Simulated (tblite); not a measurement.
All values are computed: GFN2-xTB (tblite) harmonic vibrations without scaling, gas phase. Against measured fundamentals such values can be off by several per cent, at times by over 20. Modes of hydrogen on boron, germanium and silicon can be 10 to 20 % off. One conformer each. Open shells enter through the occupations alone, without spin polarisation, and single modes of such species can be off by tens of per cent. Thermal functions are those of the rigid rotor and harmonic oscillator, without mixing of conformers.

Question: Order these by their ideal-gas entropy at 500 K and 1 bar, highest first (cal/(mol K)).
A. `B(S[SiH3])OB`
B. `C([SiH]O)C(F)(F)F` [radical]
C. `[CH2]S[C@@H]1CCO1` [radical]
D. `[BH3-][NH2+]CC`
E. `[SiH3]O[SiH2][NH][GeH3]`
F. `C=C(C=[N])[S@](=O)CF` [radical]
G. `CN([SiH3])Cc1ccncc1`

Answer: G (135.0), E (126.0), F (117.4), B (110.6), A (106.7), C (102.9), D (90.1).

| SMILES | atoms | mass (u) | symmetry number | modes under 300 cm⁻¹ | ZPE (kcal/mol) | S translation (cal/(mol K)) | S rotation | S vibration | S spin | S | Cp |
| --- | --- | --- | --- | --- | --- | --- | --- | --- | --- | --- | --- |
| CN([SiH3])Cc1ccncc1 | 22 | 152.08 | 1 | 8 | 107.3 | 43.6 | 31.8 | 59.6 | 0.0 | 135.0 | 66.4 |
| [SiH3]O[SiH2][NH][GeH3] | 14 | 168.94 | 1 | 7 | 51.5 | 43.9 | 30.8 | 51.3 | 0.0 | 126.0 | 50.9 |
| C=C(C=[N])[S@](=O)CF | 13 | 134.01 | 1 | 7 | 51.2 | 43.2 | 30.4 | 42.5 | 1.4 | 117.4 | 45.4 |
| O[SiH]CC(F)(F)F | 11 | 129.00 | 1 | 5 | 38.7 | 43.1 | 29.7 | 36.4 | 1.4 | 110.6 | 41.2 |
| BOBS[SiH3] | 11 | 104.01 | 1 | 5 | 40.1 | 42.4 | 28.9 | 35.4 | 0.0 | 106.7 | 39.2 |
| [CH2]S[C@@H]1CCO1 | 13 | 103.02 | 1 | 4 | 62.4 | 42.4 | 28.5 | 30.6 | 1.4 | 102.9 | 39.2 |
| [BH3-][NH2+]CC | 14 | 59.09 | 1 | 4 | 78.0 | 40.7 | 26.1 | 23.3 | 0.0 | 90.1 | 36.3 |

Entropies and Cp are for 500 K and 1 bar.

Timing: 6 of the runs behind this (GFN2-xTB harmonic vibrations; inputs of 11 to 22 atoms) needed 0.21 to 1.1 s of wall time each (median 0.3 s), on one thread of Arm Neoverse V1 or Arm Neoverse V2. The hosts were shared with other jobs, which can slow a run.
